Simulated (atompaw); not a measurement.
## cobalt: PAW (atompaw) pseudisation with PBE, scalar-relativistic reference atom.

Input for atompaw 4.2.0.5:

```
Co 27
GGA-PBE scalarrelativistic loggrid 1500 logderivrange -10 5 376
4 4 3 0 0 0
4 0 1
4 1 0
3 2 7
0 0 0
c
c
v
v
c
v
v
v
2
1.80 1.45 1.70 1.75
n
n
y
1.35
n
custom polynom2 7 10 vanderbiltortho gaussian
3 0 troulliermartins
0.95
1.40
1.15
1.45
1.80
1.80
PWSCFOUT
UPFDX 0.0125d0 UPFXMIN -7.d0 UPFZMESH 27.d0
END
```

Command:

```bash
atompaw < Co.input > Co.log
```

The program printed (summary file):

```
Completed calculations for Co (AE)

 Exchange-correlation type: GGA, Perdew-Burke-Ernzerhof

 Radial integration grid is logarithmic
 r0 =   3.0804019E-04 h =   8.3170852E-03   n =      1500 rmax =   8.0000000E+01

 Scalar relativistic calculation

 AEatom converged in  30 iterations
   nz     =  27.00
   delta  =       6.802014715923E-18

 All Electron Orbital energies:
  n  l      occupancy      energy
  1  0      2.0000000E+00 -5.5873521E+02
  2  0      2.0000000E+00 -6.6713833E+01
  3  0      2.0000000E+00 -8.1749161E+00
  4  0      1.0000000E+00 -9.3806119E-01
  2  1      6.0000000E+00 -5.7229135E+01
  3  1      6.0000000E+00 -5.4735320E+00
  4  1      0.0000000E+00 -5.4886059E-01
  3  2      7.0000000E+00 -1.2464881E+00

 Total energy
   Total                    :    -2785.62823029571973

 ---
 Completed calculations for Co (SC)

 Exchange-correlation type: GGA, Perdew-Burke-Ernzerhof

 Radial integration grid is logarithmic
 r0 =   3.0804019E-04 h =   8.3170852E-03   n =      1500 rmax =   8.0000000E+01

 Scalar relativistic calculation

 SCatom converged in   1 iterations
   nz     =  27.00
   delta  =       9.592251569574E-18

 Valence Electron Orbital energies:
  n  l      occupancy      energy
   3  0      2.0000000E+00 -8.1749161E+00
   4  0      1.0000000E+00 -9.3806119E-01
   3  1      6.0000000E+00 -5.4735320E+00
   4  1      0.0000000E+00 -5.4886059E-01
   3  2      7.0000000E+00 -1.2464881E+00

 Total energy
   Total                    :    -2785.62823029262927
   Valence                  :     -375.45030621031947

 PAW parameters:
       lmax =            2
         rc =    1.8026697348837382
        irc =         1044
   rc_shape =    1.4520600666345942
    rc_vloc =    1.7006982661802590
    rc_core =    1.7582397720845502
   Vloc: Norm-conserving Troullier-Martins with l= 3;e=   0.0000E+00
   Projector type: improved polynomial pseudization + Vanderbilt ortho.
   Gaussian compensation charge shape with gausstol =   1.0000E-04

 Number of basis functions     6
 No.   n  nodes  l      Energy         Cp coeff         Occ
  1    3    2    0   -0.8174916E+01  0.1138095E+01  0.2000000E+01
  2    4    3    0   -0.9380612E+00  0.6837184E+01  0.1000000E+01
  3    3    1    1   -0.5473532E+01 -0.1709631E+01  0.6000000E+01
  4    4    2    1   -0.5488606E+00  0.5170701E+02  0.0000000E+00
  5    3    0    2   -0.1246488E+01  0.3781774E+01  0.7000000E+01
  6  999    1    2    0.1350000E+01 -0.3509528E+01  0.0000000E+00

 Eigenvalues of overlap operator (in the basis of projectors):
    1        1.10926201E+00
    2        1.44924111E+00
    3        2.86231462E+00
    4        1.88136439E+02
    5        1.59769875E+03
    6        4.04984053E+05

 Orbital leakage outside PAW augmentation regions
   orb  is_core?  %out_of_sphere
   1 0    T          -0.00
   2 0    T           0.00
   3 0    F           0.46
   4 0    F          81.15
   2 1    T           0.00
   3 1    F           1.18
   4 1    F          92.07
   3 2    F          10.58

 Summary of PAW energies
   Total valence energy     :   -375.45043188184991
   Smooth energy            :     80.45954171610536
   One center               :   -455.90997359795529
   Smooth kinetic           :     41.14472968239526
   Vloc energy              :      2.05949050624939
   Smooth exch-corr         :    -11.27561270949801
   One-center xc            :   -106.96368160227095
```

The run took about 4.2 s on one core of a shared server CPU.
